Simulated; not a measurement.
Reaction (substitution at a C–B bond): `CBC[SiH2]O` + HBr → `O[SiH2]CBr` + `BC`

Isolated molecules relaxed with PBE0-D4/def2-TZVP; ΔE leaves out vibrations. CBS: MP2 limit from def2 TZ/QZ plus the TZ coupled-cluster correction, frozen cores. This one scheme is used for every species. DFT in def2-TZVPP. B3LYP here is the variant with VWN-RPA as its local correlation; programs differ in this. For Br outer-core shells are correlated without core-valence functions, which leaves a few kJ/mol of doubt a bond. Scalar relativity is left out up to krypton. Each species was taken in one conformer, which may not be the lowest.

Problem. Is it downhill or uphill in electronic energy at CCSD(T)/CBS, and by how much? (Estimate.)

Solution. The program gave: Uphill: ΔE = +83.6 kJ/mol.

Problem. What do these levels give: revPBE-D4, B3LYP-D4, r2SCANh-D4, BLYP, LC-ωPBE, CCSD(T)/def2-SVP? (Best estimate.)

Solution. Computed: revPBE-D4 87.5, B3LYP-D4 83.5, r2SCANh-D4 91.0, BLYP 77.4, LC-ωPBE 90.6, CCSD(T)/def2-SVP 98.5 kJ/mol.

Problem. What do rigid-rotor, harmonic-oscillator terms from PBE0-D4/def2-TZVP frequencies (298.15 K, 1 bar) make of the CCSD(T)/CBS value? (An estimate is asked.)

Solution. The program gave: ΔZPE = +3.6 kJ/mol, ΔH = +85.4 kJ/mol, ΔS = 7 J/(mol·K), ΔG = +83.4 kJ/mol. Modes under 50 cm⁻¹ make the entropy rough.

Largest T1 diagnostic among the species: 0.011.

At CCSD(T), def2-SVP lies +14.8 kJ/mol from the extrapolated value and def2-TZVPP +1.1 kJ/mol. From BLYP to BHLYP (50 % exact exchange), in def2-TZVPP and without D4, ΔE moves by +4.1 kJ/mol. Leaving LDA and LC-ωPBE aside and taking each functional with its dispersion term where it has one, the values, not all of them listed here, spread over 14.5 kJ/mol, from BLYP-D4 to B97M-V. LDA lies +13.9 kJ/mol from PBE without D4.

Wall-clock times of runs on species here (2 to 14 atoms): revPBE-D4/def2-TZVPP single point (4 runs), 0.59 to 3 s each; PBE0-D4/def2-TZVPP single point (4 runs), 0.5 to 4.8 s each; BLYP-D4/def2-TZVPP single point (4 runs), 0.44 to 3.3 s each; B3LYP-D4/def2-TZVPP single point (4 runs), 0.55 to 7.5 s each; PBE0-D4/def2-TZVP relaxation (4 runs), 2.5 s to 2.4 min each; PBE0-D4/def2-TZVP vibrational analysis (4 runs), 3.5 s to 3 min each. They ran on 2 to 4 threads of various AMD EPYC and Intel Xeon processors (where recorded). Some hosts were shared with other jobs. The program was a development build.
